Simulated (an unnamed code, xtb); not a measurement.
PBE against CCSD(T) for [PH3]+, multiplicity 2. Each level is taken at its own relaxed geometries (xtb for GFN1-xTB, GFN2-xTB; the unnamed code for the rest; where no basis is named, def2-TZVP; correlated levels with the program's default frozen cores; DFT functionals carry a dispersion term only where D3 is named).

The structure compared is the lowest at CCSD(T) among those that both levels reach and that pass the checks made (modes over 15 cm⁻¹, clear bonding, no singlet with degenerate open orbitals and, where defined, T1 under 0.022 for singlets or 0.03 for open shells and <S²> within 0.1 of the pure value). Its geometry at CCSD(T):

```xyz
4

P      0.0000     0.0000     0.2780
H      1.3505     0.0000    -0.0927
H     -0.6752     1.1695    -0.0927
H     -0.6752    -1.1695    -0.0927
```
Charge +1, spin multiplicity 2.

| quantity | GFN1-xTB | GFN2-xTB | HF | PBE | r2SCAN | MP2 | CCSD(T) | PBE − CCSD(T) |
|---|---|---|---|---|---|---|---|---|
| D3h saddle (trigonal planar; mode on H atoms) above the C3v minimum (kcal/mol) | - | - | 5.1 | 2.4 | 2.2 | 3.4 | 3.1 | -0.7 |
| mean P–H bond (Å) | 1.378 | 1.387 | 1.388 | 1.415 | 1.403 | 1.395 | 1.400 | +0.015 |
| highest mode (cm⁻¹) | 2430 | 2406 | 2677 | 2461 | 2537 | 2618 | 2566 | -105 |
| harmonic zero-point energy (kcal/mol) | 13.91 | 13.40 | 15.94 | 14.29 | 14.73 | 15.31 | 14.97 | -0.68 |

A dash: that level gave no like point that passes the checks.

Energy differences are electronic, without zero-point terms. The ab initio and DFT runs are unrestricted. Only some starts were tried; other isomers or loose complexes may lie lower. Modes are matched by rank, not by symmetry. 

CCSD(T) is a level with limits of its own, so these are differences from it and not errors. Differences are taken before rounding.
Like structures have the same bonds, angles within 12° and torsions within 30°; open shells and d-metal species must also agree within 0.045 Å and 12 % in the top mode, and such a diatomic may not be both longer by over 0.015 Å and stiffer by over 3 % at one level, to screen out the grossest mismatches of electronic state.
GFN1-xTB, GFN2-xTB: This xTB method has no spin polarisation; the multiplicity only sets the occupations.
Bonds are judged by distance (1.2 times the sum of covalent radii, 1.32 for bridging hydrogen, 1.5 where pieces are held stiffly; atoms across a flat four-ring of two O, N, S or halogen bridges, and doubly bridged s-block atoms, are not joined).
